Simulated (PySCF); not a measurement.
Isomers of C4H11NO3Si, mass 149.051 u with the commonest isotopes. Theory: PBE0/pcSseg-1 in PySCF (dipole) on a GFN2-xTB geometry, gas phase. One conformer each, none proved a minimum here; rigid rotors.

Question: Order these by radius of gyration √(Σ m r²/M), smallest first.
A. `[CH3:1][CH:2]([CH3:3])[NH:4][Si:5]([OH:6])([OH:7])[CH:8]=[O:9]` with C1–C2–N4–Si5 -88°, C2–N4–Si5–O6 -172°, N4–Si5–O6–H -76°, N4–Si5–O7–H -70°, N4–Si5–C8–O9 76°
B. `[CH3:1][C@@H:2]([O:3][CH:4]=[O:5])[O:6][Si@H:7]([CH3:8])[NH2:9]` with C1–C2–O3–C4 -164°, C2–O3–C4–O5 4°, C1–C2–O6–Si7 112°, C2–O6–Si7–C8 163°, O6–Si7–N9–H 173° and 36°
C. `[CH3:1][N:2]([CH3:3])[Si@H:4]([OH:5])[CH2:6][C:7](=[O:8])[OH:9]` with C1–N2–Si4–O5 170°, N2–Si4–O5–H -133°, N2–Si4–C6–C7 162°, Si4–C6–C7–O8 -64°, C6–C7–O9–H -176°
D. `[CH3:1][O:2][C@@H:3]1[CH2:4][O:5][Si@:6]([CH3:7])([NH2:8])[O:9]1` with C1–O2–C3–C4 179°, O5–Si6–N8–H -50° and 91°, O2–C3–C4–O5 -97°, C3–C4–O5–Si6 -10°, C4–O5–Si6–C7 -122°, O5–Si6–O9–C3 20°

Answer: D (2.020 Å), B (2.160 Å), A (2.229 Å), C (2.310 Å).

Question: Order these by rotational constant A, largest first.
A. `[CH3:1][C@@H:2]([O:3][CH:4]=[O:5])[O:6][Si@H:7]([CH3:8])[NH2:9]` with C1–C2–O3–C4 -164°, C2–O3–C4–O5 4°, C1–C2–O6–Si7 112°, C2–O6–Si7–C8 163°, O6–Si7–N9–H 173° and 36°
B. `[CH3:1][O:2][C@@H:3]1[CH2:4][O:5][Si@:6]([CH3:7])([NH2:8])[O:9]1` with C1–O2–C3–C4 179°, O5–Si6–N8–H -50° and 91°, O2–C3–C4–O5 -97°, C3–C4–O5–Si6 -10°, C4–O5–Si6–C7 -122°, O5–Si6–O9–C3 20°
C. `[CH3:1][N:2]([CH3:3])[Si@H:4]([OH:5])[CH2:6][C:7](=[O:8])[OH:9]` with C1–N2–Si4–O5 170°, N2–Si4–O5–H -133°, N2–Si4–C6–C7 162°, Si4–C6–C7–O8 -64°, C6–C7–O9–H -176°

Answer: C (2852 MHz), B (2340 MHz), A (1798 MHz).

Question: Order these by out-of-plane moment Σ m c² = (Ia + Ib − Ic)/2, smallest first.
A. `[CH3:1][N:2]([CH3:3])[Si@H:4]([OH:5])[CH2:6][C:7](=[O:8])[OH:9]` with C1–N2–Si4–O5 170°, N2–Si4–O5–H -133°, N2–Si4–C6–C7 162°, Si4–C6–C7–O8 -64°, C6–C7–O9–H -176°
B. `[CH3:1][CH:2]([CH3:3])[NH:4][Si:5]([OH:6])([OH:7])[CH:8]=[O:9]` with C1–C2–N4–Si5 -88°, C2–N4–Si5–O6 -172°, N4–Si5–O6–H -76°, N4–Si5–O7–H -70°, N4–Si5–C8–O9 76°
C. `[CH3:1][C@@H:2]([O:3][CH:4]=[O:5])[O:6][Si@H:7]([CH3:8])[NH2:9]` with C1–C2–O3–C4 -164°, C2–O3–C4–O5 4°, C1–C2–O6–Si7 112°, C2–O6–Si7–C8 163°, O6–Si7–N9–H 173° and 36°
D. `[CH3:1][O:2][C@@H:3]1[CH2:4][O:5][Si@:6]([CH3:7])([NH2:8])[O:9]1` with C1–O2–C3–C4 179°, O5–Si6–N8–H -50° and 91°, O2–C3–C4–O5 -97°, C3–C4–O5–Si6 -10°, C4–O5–Si6–C7 -122°, O5–Si6–O9–C3 20°

Answer: A (30.76 u·Å²), D (72.62 u·Å²), B (77.39 u·Å²), C (81.13 u·Å²).

```json
{"SMILES": "C[C@@H](OC=O)O[Si@H](C)N", "point group": "C1", "Ia (u·Å²)": "281.15", "Ib (u·Å²)": "495.18", "Ic (u·Å²)": "614.08", "κ": "-0.59", "μa (D)": "0.13", "μb (D)": "0.32", "μc (D)": "0.03"}
{"SMILES": "CN(C)[Si@H](O)CC(=O)O", "point group": "C1", "Ia (u·Å²)": "177.17", "Ib (u·Å²)": "649.00", "Ic (u·Å²)": "764.66", "κ": "-0.89", "μa (D)": "0.09", "μb (D)": "2.23", "μc (D)": "0.27"}
{"SMILES": "CC(C)N[Si](O)(O)C=O", "point group": "C1", "Ia (u·Å²)": "279.90", "Ib (u·Å²)": "538.01", "Ic (u·Å²)": "663.14", "κ": "-0.66", "μa (D)": "2.20", "μb (D)": "1.36", "μc (D)": "0.42"}
{"SMILES": "CO[C@@H]1CO[Si@](C)(N)O1", "point group": "C1", "Ia (u·Å²)": "215.98", "Ib (u·Å²)": "464.92", "Ic (u·Å²)": "535.65", "κ": "-0.79", "μa (D)": "0.11", "μb (D)": "0.60", "μc (D)": "0.02"}
```

Run times: 4 timed runs behind this (PBE0/pcSseg-1 NMR shielding; inputs of 20 atoms) took 46 to 83 s of wall time each, on one thread of Arm Neoverse N1 or Arm Neoverse V1. The hosts were shared, so the times are rough.
